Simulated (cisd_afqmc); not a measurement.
Input (AFQMC/CISD/cc-pV(T+d)Z; cisd_afqmc is a phaseless AFQMC code with CISD trial states that reads the integrals written by the unnamed code): A basis named .json is the Basis Set Exchange file of that set.

Unnamed-code input:
```python
import cisd_afqmc

open("ham.yaml", "w").write("""\
crystal:
  periodic: [false, false, false]
  atoms:
    - {symbol: S, position_ang: [0.90447941, -0.30110000, 0.62460000]}
    - {symbol: H, position_ang: [-0.64502059, 0.14630000, 0.97190000]}
    - {symbol: H, position_ang: [0.65607941, -1.62620000, 0.61160000]}
    - {symbol: Si, position_ang: [-0.88492059, 0.29720000, -0.82800000]}
    - {symbol: H, position_ang: [-1.64162059, 0.39400000, 0.64410000]}
    - {symbol: H, position_ang: [-0.45222059, 1.74270000, -0.62920000]}
basis:
  gaussian:
    orbitals: cc-pV_T+d_Z.json
magnetization: {spin_polarized: false}
correlation: {method: ccsd, electrons: outside_noble_gas, hamiltonian_folder: ham}
""")
rep = cisd_afqmc.dft("ham.yaml")
e_ccsd = rep["correlation"]["coupled_cluster"]["energy"]["hartree"]
out = cisd_afqmc.run("ham", e_ccsd, trial="CISD", walkers=1000, populations=1, threads=12, dt=0.005, steps=40, early=24, settle=10, least=100,
    cut=5e-5, rank_cut=2e-4, target=0.0004, seconds=1000, seed=4, memory=62639, gpu=True)
```

Output:

```
orbitals 124, occupied [7], factors 646 of 769, rank of the doubles 274 of 819
E(HF) = -688.719482
E(CCSD) on the cut factors = -689.094245, shift to the whole factors -0.000012
Energy of the trial state on the determinant = -689.094183
  tau behind 7.2 of longer steps, mean of the populations' last blocks
   2.0  -689.11394
   4.0  -689.11408
   6.0  -689.11174
   8.0  -689.11202
  10.0  -689.11332
  12.0  -689.11284
  14.0  -689.11375
  16.0  -689.11315
  18.0  -689.11553
  20.0  -689.11472
  22.0  -689.11525
blocks 100 (0 outliers left out), error by blocks joined: 1: 0.00016, 2: 0.00021, 4: 0.00028, 8: 0.00038
E(AFQMC/CISD) = -689.11364 +/- 0.00038
```

The two halves of the walk average -689.11280 and -689.11448 Eh, farther apart than the printed bar allows, so the bar may be too narrow.
